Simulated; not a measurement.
Harmonic frequencies (cm⁻¹) at PBE0-D4/def2-TZVP from the program: 11, 35, 304, 615, 631, 653, 690, 738, 884, 939, 974, 1536, 2277, 2282, 2432.

Each molecule was computed in one conformer, which needn't be the lowest.

Question: Which molecule is it?
A. `O=C1N[SiH]1F`
B. `O[Si]1(F)C=N1`
C. `O=C=N[SiH2]F`
D. `N#C[Si](F)(F)C#N`

Answer: C.

Wall times of runs on species here: PBE0-D4/def2-TZVP vibrational analysis (4 runs), 85 s to 3.9 min each. They ran on 2 to 4 threads of various Arm Neoverse and Intel Xeon processors (where recorded). Some shared hosts; development build.
